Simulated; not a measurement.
Geometry optimisation, UKS r2SCANh-D4/STO-3G.

Input file:

```yaml
crystal:
  periodic: [false, false, false]
  atoms:
    - { symbol: B, position_ang: [-1.71524, 0.03217, -0.93109] }
    - { symbol: C, position_ang: [-0.55387, -0.19282, -0.28297] }
    - { symbol: C, position_ang: [0.55405, 0.12861, 0.36754] }
    - { symbol: C, position_ang: [1.37248, 0.79945, 1.05077] }
magnetization:
  spin_polarized: true
  initial_magnetization: 1
basis:
  gaussian: { orbitals: STO-3G }
hamiltonian:
  xc: r2scanh
  dispersion: d4
relax:
  f_tol: 0.015
  max_steps: 40
output:
  orbitals: {}
```

Launched with:

```bash
$ dft run input.yaml --threads 1 --pin off --max-ram 2048MiB --backend cpu --events-out ev --progress --plain --runs-dir out
```

Where does it end, and by what steps?

The forces met the threshold. Limits of this set-up: minimal basis. After 4 steps the energy has fallen by 0.376 eV; C4 moved furthest, 0.27 Å.

```
step  energy less start (eV)  largest force component (eV/Å)  accepted
   0                  0.0000                           3.880       yes
   1                 -0.2362                           1.448       yes
   2                 -0.2817                           0.317       yes
   3                 -0.3752                           0.086       yes
   4                 -0.3757                           0.008       yes
```

```xyz
4
Properties=species:S:1:pos:R:3
B -1.749 -0.228 -1.007
C -0.616 0.056 -0.287
C 0.458 0.328 0.397
C 1.564 0.611 1.101
```

The run took 80 s on 1 CPU thread of a shared host.
